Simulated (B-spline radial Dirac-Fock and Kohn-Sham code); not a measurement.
# Form factor and incoherent scattering function of Ge⁷⁺

System: Ge⁷⁺, [Ar] 3d7.

Input file task.json (cfg lists n, l and occupation; rrms is the nuclear radius in fm):

```json
{"items": [{
  "Z": 32,
  "q": 7,
  "cfg": [[1, 0, 2], [2, 0, 2], [2, 1, 6], [3, 0, 2], [3, 1, 6], [3, 2, 7]],
  "A": 74,
  "rrms": 4.0742,
  "do": ["scatter"],
  "s": [0.0, 0.07, 0.08, 0.09, 0.11, 0.13, 0.16, 0.19, 0.23, 0.27, 0.32, 0.38, 0.45, 0.54, 0.64, 0.76, 0.91, 1.08, 1.29, 1.54, 1.83, 2.18, 2.59],
  "pz": [0, 0.1, 0.15, 0.21, 0.31, 0.45, 0.65, 0.95, 1.4, 2.0, 2.9, 4.3, 6.2, 9.0, 13.0, 19.0, 28.0, 40.0, 59.0, 85.0, 120.0],
  "hv_scatter": [5000, 8047.8, 10000, 20000, 30000, 50000, 200000, 500000]
}]}
```

Command: `python xray_run.py task.json out`

Method: Dirac-Fock orbitals of the configuration average with a finite nucleus. Computed with a radial finite-basis atomic code. f₀ is the Fourier transform of the spherical electron density, S the Waller-Hartree incoherent function, and s = sin θ/λ.

| s (Å⁻¹) | f₀ | S |
| --- | --- | --- |
| 0 | 25.000 | 0.000 |
| 0.07 | 24.742 | 0.244 |
| 0.08 | 24.664 | 0.318 |
| 0.09 | 24.576 | 0.400 |
| 0.11 | 24.371 | 0.592 |
| 0.13 | 24.129 | 0.816 |
| 0.16 | 23.700 | 1.210 |
| 0.19 | 23.198 | 1.663 |
| 0.23 | 22.432 | 2.342 |
| 0.27 | 21.574 | 3.086 |
| 0.32 | 20.406 | 4.070 |
| 0.38 | 18.923 | 5.283 |
| 0.45 | 17.167 | 6.680 |
| 0.54 | 15.003 | 8.374 |
| 0.64 | 12.865 | 10.072 |
| 0.76 | 10.777 | 11.840 |
| 0.91 | 8.889 | 13.667 |
| 1.08 | 7.509 | 15.306 |
| 1.29 | 6.479 | 16.851 |
| 1.54 | 5.678 | 18.236 |
| 1.83 | 4.904 | 19.475 |
| 2.18 | 4.026 | 20.632 |
| 2.59 | 3.127 | 21.628 |

f₀ starts at the number of electrons, 25, and has fallen to half at s ≈ 0.66 Å⁻¹. The sum of ⟨r²⟩ over the electrons is 7.198 bohr².
